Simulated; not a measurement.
`CC(C)CCSCCC(C)C`, relaxed with RKS PBE-D4/def2-SVP in the Gaussian-basis code of the program from a rough embedded geometry. The force threshold is 0.03 eV/Å; the program also tests the step.

Charge 0, multiplicity 1.

Start:

```xyz
33

C     0.875    3.331    0.557
C     1.570    2.267    1.403
C     3.049    2.605    1.579
C     1.361    0.855    0.831
C     1.969    0.638   -0.545
S     1.801   -1.084   -1.130
C     0.007   -1.179   -1.479
C    -0.753   -1.927   -0.393
C    -2.275   -1.810   -0.538
C    -2.774   -2.469   -1.822
C    -2.956   -2.445    0.673
H     0.926    4.298    1.054
H     1.352    3.428   -0.415
H    -0.174    3.082    0.407
H     1.104    2.268    2.396
H     3.537    2.728    0.615
H     3.560    1.820    2.130
H     3.155    3.537    2.131
H     1.799    0.127    1.519
H     0.286    0.664    0.783
H     1.515    1.279   -1.300
H     3.044    0.805   -0.531
H    -0.076   -1.687   -2.438
H    -0.352   -0.155   -1.586
H    -0.462   -1.530    0.582
H    -0.462   -2.979   -0.416
H    -2.539   -0.746   -0.567
H    -3.859   -2.418   -1.873
H    -2.371   -1.973   -2.701
H    -2.478   -3.515   -1.849
H    -2.626   -1.971    1.595
H    -4.036   -2.340    0.602
H    -2.717   -3.504    0.728
```

```csv
step,energy (eV),largest force (eV/Å),largest move (Å)
1,-21534.6273,0.841,0.000
2,-21534.8273,0.262,0.075
3,-21534.8473,0.081,0.048
4,-21534.8493,0.036,0.067
5,-21534.8501,0.007,0.024
6,-21534.8506,0.017,0.043
7,-21534.8513,0.037,0.098
8,-21534.8516,0.027,0.015
9,-21534.8521,0.015,0.057
```

End:

```xyz
33

C     0.947    3.405    0.641
C     1.642    2.285    1.430
C     3.136    2.581    1.622
C     1.386    0.886    0.822
C     1.944    0.671   -0.587
S     1.763   -1.021   -1.261
C    -0.052   -1.128   -1.516
C    -0.819   -1.827   -0.390
C    -2.347   -1.879   -0.590
C    -2.753   -2.671   -1.842
C    -3.027   -2.452    0.660
H     1.038    4.379    1.166
H     1.393    3.536   -0.367
H    -0.135    3.197    0.505
H     1.179    2.260    2.442
H     3.664    2.680    0.650
H     3.639    1.778    2.199
H     3.286    3.534    2.170
H     1.816    0.108    1.490
H     0.289    0.707    0.808
H     1.503    1.383   -1.316
H     3.042    0.837   -0.607
H    -0.181   -1.669   -2.476
H    -0.434   -0.097   -1.685
H    -0.597   -1.314    0.570
H    -0.426   -2.862   -0.273
H    -2.702   -0.830   -0.721
H    -3.856   -2.707   -1.952
H    -2.343   -2.230   -2.773
H    -2.390   -3.720   -1.779
H    -2.772   -1.866    1.567
H    -4.131   -2.455    0.556
H    -2.705   -3.500    0.839
```

It took 9.5 s on 11 threads of an AMD EPYC 7R13 on a shared host and a whole NVIDIA H100 80 GB, with 0.95 GiB of host memory at the peak.
